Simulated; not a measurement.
Cf III, configuration [Rn] 5f10 (the NIST ground configuration).

Method: scalar-relativistic Kohn-Sham, r2SCAN, spin-polarised, spherical densities, finite nucleus; open shells are filled with parallel spins first (spin-orbit coupling, left out, can overturn this in heavy ions); meta-GGA in the generalised Kohn-Sham scheme; Fermi nuclear charge, rms radius 5.84 fm (estimated from 0.836 A^(1/3) + 0.57 fm); computed with a radial shooting solver on a logarithmic mesh with Libxc functionals.

Energy parts (eV):
total: -895697.55
kinetic: 1082804.16
electron-nucleus: -2293217.77
Hartree: 329135.39
exchange-correlation: -14419.33

Orbitals (lengths in bohr, moments of r in powers of bohr; <r^-3> diverges for s and p1/2; r(90%) holds 90 % of the orbital's charge):
orbital  occ.  eigenvalue (eV)  <r^-3>      <r>  r(90%)
1s up       1        -135646.3       -  0.01240  0.0231
1s down     1        -135646.3       -  0.01240  0.0231
2s up       1        -26047.13       -  0.05198  0.0815
2s down     1        -26047.13       -  0.05198  0.0815
2p up       3        -21129.87   62490  0.04935  0.0809
2p down     3        -21129.86   62490  0.04935  0.0809
3s up       1        -6734.234       -   0.1342   0.197
3s down     1        -6733.492       -   0.1342   0.197
3p up       3        -5385.103   15570   0.1400   0.210
3p down     3        -5384.315   15570   0.1400   0.210
3d up       5        -4322.495    1622   0.1279   0.198
3d down     5        -4321.894    1622   0.1279   0.198
4s up       1        -1796.200       -   0.2888   0.412
4s down     1        -1795.865       -   0.2888   0.412
4p up       3        -1355.293    4238   0.3136   0.452
4p down     3        -1355.093    4235   0.3136   0.452
4d up       5        -948.5866   407.8   0.3245   0.479
4d down     5        -948.3269   407.6   0.3245   0.479
4f up       7        -532.8544   93.27   0.3157   0.485
4f down     7        -532.2572   93.23   0.3157   0.485
5s up       1        -421.3377       -   0.5921   0.834
5s down     1        -419.3266       -   0.5907   0.832
5p up       3        -282.1659    1054   0.6690   0.950
5p down     3        -279.3654    1063   0.6673   0.947
5d up       5        -144.4913   85.18   0.7747    1.12
5d down     5        -141.1422   85.96   0.7733    1.12
5f up       7         -19.4727   9.869    1.162    1.87
5f down     3         -16.4188   9.539    1.201    1.96
6s up       1         -72.7718       -    1.303    1.86
6s down     1         -70.1926       -    1.317    1.88
6p up       3         -39.8958   162.9    1.630    2.36
6p down     3         -38.2597   154.7    1.655    2.40
6d up       0         -12.8662   5.817    2.613    3.98
6d down     0         -12.1619   5.314    2.699    4.14
7s up       0         -14.6243       -    3.304    4.73
7s down     0         -14.1294       -    3.374    4.84

The highest occupied level is 5f down at -16.419 eV. The density falls to 0.001 e/bohr^3 at r = 3.55 bohr. The spin density at the nucleus is -7.5 e/bohr^3 (1s 0.1, 2s -1.4, 3s -26.8, 4s 34.6, 5s -101.8, 6s 87.9). Spin moment in Bohr magnetons: 4.

Timing: the calculation behind this took 0.34 s on one thread (processor not recorded).
